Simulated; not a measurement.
The gradient vanishes at this geometry of SbH3 (point group D3h).

```xyz
4

Sb     0.0000     0.0000     0.0000
H      1.6390     0.0000     0.0000
H     -0.8195     1.4194     0.0000
H     -0.8195    -1.4194     0.0000
```
Charge 0, spin multiplicity 1.

Question: Minimum or saddle, according to frozen-core CCSD(T)/def2-TZVP with def2 ECPs, restricted?

Answer: First-order saddle, 1135i cm⁻¹. Harmonic wavenumbers (cm⁻¹): 1135i, 718, 718, 2195, 2246, 2246. The lowest imaginary mode moves mainly H2, H3, H4. Stepping along it and relaxing lowers the energy by 45.1 kcal/mol: the bonds are kept, in a shape that is pyramidal, angles summing to 275° (that point against this one: H–Sb 1.70 against 1.64 Å; sorted bond angles differing by up to 28°), and the point group is then C3v (minimum). Frozen orbitals beyond the core potentials: 4.
